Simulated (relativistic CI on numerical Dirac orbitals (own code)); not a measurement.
**Rf LXXXVIII: computed level list**

Calculated at this level of theory: Dirac-Coulomb-Breit CI, orbitals from a KLI potential per configuration, a model potential for QED, unscaled Slater integrals (own radial code, finite nucleus).

Configurations in the expansion (outside the closed core [Ne]): 3s2 3p5, 3s2 3p4 3d, 3s 3p6, 3s 3p5 3d, 3s 3p4 3d2, 3p6 3d, 3s2 3p4 4s, 3s2 3p3 3d 4p, 3s2 3p4 4p, 3s 3p4 3d 4s, 3p6 4s, 3s2 3p4 4d, 3s2 3p4 4f, 3p6 4p, 3s 3p5 4s, 3s 3p5 4p, 3p5 3d 4p, 3s 3p5 4d, 3s 3p5 4f, 3s2 3p4 5s, 3s2 3p3 4s 4p, 3s2 3p4 5p, 3s2 3p4 5d, 3s2 3p4 5f, 3s2 3p4 5g, 3s 3p4 4s2, 3s2 3p4 6s, 3s 3p5 5s, 3s2 3p3 3d2, 3s2 3p2 3d3, 3s 3p3 3d3, 3s2 3p2 3d2 4s, 3s2 3p2 3d2 4p, 3s2 3p2 3d2 4d, 3p5 3d2, 3p4 3d3, 3p4 3d2 4s, 3p4 3d2 4p, 3p4 3d2 4d, 3s2 3p3 3d 4s, 3s 3p3 3d2 4s, 3s2 3p2 3d 4s2, 3s2 3p2 3d 4s 4p, 3s2 3p2 3d 4s 4d, 3p5 3d 4s, 3p4 3d 4s2, 3p4 3d 4s 4p, 3p4 3d 4s 4d, 3s2 3p3 4s2, 3s 3p3 3d 4s2, 3s2 3p2 4s2 4p, 3s2 3p2 4s2 4d, 3s2 3p3 4p2, 3s2 3p2 3d 4p2, 3s 3p3 3d 4p2, 3s2 3p2 4s 4p2, 3s2 3p2 4p3, 3s2 3p2 4p2 4d. Double excitations out of closed p, d and f shells are left out; levels of such configurations are missing from the list, as are those of other unlisted configurations, and high levels can miss mixing partners. These lack a partner that the ground configuration has and come out too high: 3s2 3p4 4f, 3s 3p5 4p, 3s 3p5 4d, 3s 3p5 4f, 3s2 3p4 5s.

The lowest level is 3s2 3p5 2P°_3/2, with 100 % of that term; Hund's rules for 3s2 3p5 give 2P° with J = 3/2, in agreement.

| No. | Configuration | Term | J | E (eV) | % | Landé g | Lifetime (s) | jj configuration (%) |
| --- | --- | --- | --- | --- | --- | --- | --- | --- |
| 1 | 3s2 3p5 | 2P° | 3/2 | 0.00 | 100 | 1.305 |  | 3p3/2^3 (100) |
| 2 | 3s2 3p4 3d | 2D | 3/2 | 368.67 | 34 | 1.156 | 1.43e-10 | 3p3/2^2 3d3/2 (100) |
| 3 | 3s2 3p4 3d | 4D | 5/2 | 379.48 | 31 | 1.124 | 4.92e-11 | 3p3/2^2 3d3/2 (99) |
| 4 | 3s2 3p4 3d | 4P | 1/2 | 380.84 | 53 | 1.793 | 1.71e-11 | 3p3/2^2 3d3/2 (100) |
| 5 | 3s2 3p4 3d | 2F | 7/2 | 380.87 | 38 | 1.079 | 3.75e-02 | 3p3/2^2 3d3/2 (100) |
| 6 | 3s2 3p4 3d | 2D | 3/2 | 413.90 | 65 | 0.811 | 9.36e-11 | 3p3/2^2 3d3/2 (100) |
| 7 | 3s2 3p4 3d | 2F | 7/2 | 749.95 | 49 | 1.229 | 3.45e-09 | 3p3/2^2 3d5/2 (100) |
| 8 | 3s2 3p4 3d | 4F | 9/2 | 751.80 | 67 | 1.233 | 3.52e-09 | 3p3/2^2 3d5/2 (100) |
| 9 | 3s2 3p3 3d2 | 4F° | 3/2 | 760.65 | 27 | 0.884 | 2.39e-11 | 3p3/2 3d3/2^2 (100) |
| 10 | 3s2 3p4 3d | 2P | 1/2 | 768.10 | 64 | 1.053 | 1.15e-12 | 3p3/2^2 3d5/2 (100) |
| 11 | 3s2 3p3 3d2 | 2F° | 5/2 | 771.06 | 25 | 0.963 | 1.61e-11 | 3p3/2 3d3/2^2 (99) |
| 12 | 3s2 3p3 3d2 | 2G° | 7/2 | 771.41 | 27 | 1.007 | 3.39e-11 | 3p3/2 3d3/2^2 (100) |
| 13 | 3s2 3p3 3d2 | 4D° | 1/2 | 772.23 | 48 | 0.215 | 9.90e-12 | 3p3/2 3d3/2^2 (100) |
| 14 | 3s2 3p4 3d | 2D | 5/2 | 798.54 | 57 | 1.188 | 3.72e-10 | 3p3/2^2 3d5/2 (100) |
| 15 | 3s2 3p4 3d | 2P | 3/2 | 809.19 | 45 | 1.191 | 3.14e-13 | 3p3/2^2 3d5/2 (100) |
| 16 | 3s2 3p3 3d2 | 2P° | 3/2 | 813.55 | 24 | 1.311 | 1.70e-11 | 3p3/2 3d3/2^2 (99) |
| 17 | 3s2 3p4 3d | 2D | 5/2 | 815.26 | 64 | 1.190 | 2.24e-13 | 3p3/2^2 3d5/2 (99) |
| 18 | 3s2 3p3 3d2 | 4G° | 9/2 | 1135.79 | 33 | 1.150 | 3.84e-11 | 3p3/2 3d3/2 3d5/2 (100) |
| 19 | 3s2 3p3 3d2 | 4F° | 7/2 | 1144.23 | 22 | 1.189 | 3.73e-12 | 3p3/2 3d3/2 3d5/2 (100) |
| 20 | 3s2 3p3 3d2 | 2H° | 11/2 | 1162.91 | 43 | 1.111 | 7.65e-11 | 3p3/2 3d3/2 3d5/2 (99) |
| 21 | 3s2 3p3 3d2 | 4D° | 3/2 | 1162.94 | 34 | 1.063 | 6.69e-13 | 3p3/2 3d3/2 3d5/2 (100) |
| 22 | 3s2 3p3 3d2 | 2F° | 5/2 | 1163.11 | 24 | 1.135 | 7.33e-13 | 3p3/2 3d3/2 3d5/2 (100) |
| 23 | 3s2 3p3 3d2 | 4P° | 1/2 | 1163.75 | 40 | 1.576 | 7.17e-13 | 3p3/2 3d3/2 3d5/2 (100) |
| 24 | 3s2 3p3 3d2 | 4D° | 5/2 | 1164.49 | 27 | 1.328 | 2.18e-12 | 3p3/2 3d3/2 3d5/2 (100) |
| 25 | 3s2 3p3 3d2 | 2F° | 7/2 | 1171.95 | 31 | 1.074 | 8.03e-13 | 3p3/2 3d3/2 3d5/2 (100) |
| 26 | 3s2 3p2 3d3 | 4F | 3/2 | 1178.97 | 32 | 0.748 | 7.34e-12 | 3p1/2^2 3d3/2^3 (100) |
| 27 | 3s2 3p3 3d2 | 2G° | 7/2 | 1190.67 | 24 | 1.099 | 2.79e-13 | 3p3/2 3d3/2 3d5/2 (99) |
| 28 | 3s2 3p3 3d2 | 2D° | 5/2 | 1191.01 | 26 | 1.165 | 2.94e-13 | 3p3/2 3d3/2 3d5/2 (99) |
| 29 | 3s2 3p3 3d2 | 2P° | 3/2 | 1197.55 | 23 | 1.314 | 2.75e-13 | 3p3/2 3d3/2 3d5/2 (99) |
| 30 | 3s2 3p3 3d2 | 2G° | 9/2 | 1198.64 | 39 | 1.062 | 2.56e-13 | 3p3/2 3d3/2 3d5/2 (100) |

Energies count from the lowest computed level; ° marks odd parity; lifetimes are radiative, by E1, M1, E2, M2, E3 decay to levels of this space only. Filled j subshells are mostly left out of the jj labels.

The mean weight of the leading LS term, summed over parents, in these 30 levels is 41 %, and that of the leading jj configuration (from the same eigenvectors) 100 %, so jj coupling describes them better and the LS labels are nominal.

At this charge energies of transitions that change n are usually good to better than 1 %, and those within a shell (Δn = 0) to a few per cent.

LS names give the leading component of a level, which can be under half, so a name can repeat, a term be missing and a line seem to break the LS rules.

Time and hardware: the calculation behind this needed 8.3 s (wall time) on one thread of Intel Xeon 6975P-C (Granite Rapids). The host was shared, so the time is rough.
